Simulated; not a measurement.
Input:

Input:
```yaml
crystal:
  periodic: [false, false, false]
  atoms:
    - {symbol: Ag, position_ang: [0.00000000, 0.00000000, 0.00000000]}
basis:
  gaussian:
    orbitals: def2-TZVPD
hamiltonian:
  xc: {name: PBE}
total_charge: 1
scf: {lower_state_search: full}
```

Q: What final total energy does it print?

A: -146.68959 Eh (PBE/def2-TZVPD). The basis has 40 functions.
